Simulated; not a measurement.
`C=CCO[SiH3]` + H–F → `FCO[SiH3]` + `C=C` at 700 K and 1 bar (substitution at a C–C bond).

Computed with an electronic-structure code on PBE0-D4/def2-TZVP structures; ΔE is electronic, products minus reactants. CCSD(T)/CBS adds triple-zeta CCSD(T) − MP2 to the extrapolated MP2 energy (def2 sets, frozen cores). This one scheme is used for every species. Each species was taken in one conformer, which may not be the lowest.

| species | CCSD(T)/CBS energy (Eh) | H − E (kJ/mol) | S (J/(mol·K)) |
| --- | --- | --- | --- |
| `C=CCO[SiH3]` | -483.21946 | 348.4 | 483.1 |
| H–F | -100.39570 | 45.2 | 198.5 |
| `FCO[SiH3]` | -505.12324 | 222.0 | 409.6 |
| `C=C` | -78.48111 | 168.9 | 268.4 |

H − E and S are ideal-gas, rigid-rotor, harmonic terms from PBE0-D4/def2-TZVP, for one conformer and one mirror image of each species. 1 Eh = 2625.50 kJ/mol, R = 8.31446 J/(mol·K).

Problem. By hand: ΔE, ΔH, ΔS and ΔG.

Solution. ΔE = (-505.12324) + (-78.48111) − (-483.21946) − (-100.39570) = 0.01081 Eh = 28.4 kJ/mol. Δ(H − E) = 222.0 + 168.9 − 348.4 − 45.2 = -2.7, so ΔH = 25.7 kJ/mol. ΔS = 409.6 + 268.4 − 483.1 − 198.5 = -3.6 J/(mol·K). ΔG = 25.7 − 700 × (-3.6)/1000 = 28.2 kJ/mol.

Problem. By hand: the equilibrium constant, and the temperature at which ΔG would vanish if ΔH and ΔS stayed fixed.

Solution. log₁₀ K = −ΔG/(RT ln 10) = -2.1. ΔH and −TΔS have one sign here, so there is no such temperature.

The number of gas molecules stays the same, so ΔS is small and ΔH decides. A doubt of 5 kJ/mol in ΔE shifts log₁₀ K by 0.4 here. Other conformers and mirror images would add mixing entropy, several J/(mol·K) or more a flexible species. Modes under 60 cm⁻¹, often nearly free rotors, make the harmonic entropy too high. These are equilibria of isolated gas molecules and say nothing of rates. Largest T1 diagnostic: 0.012 (customary marks: 0.02 for closed shells, 0.045 for open ones).

ΔS is within the doubt of such terms, so its sign, and with it that verdict, could turn.

Wall times of runs on species here (2 to 13 atoms): PBE0-D4/def2-TZVP relaxation (4 runs), 0.76 to 45 s each; PBE0-D4/def2-TZVP vibrational analysis (4 runs), 1.2 s to 3.1 min each. They ran on 2 to 4 threads of AMD EPYC 7R13 or Arm Neoverse V1 (where recorded). Some hosts were shared, and the program was a development build.
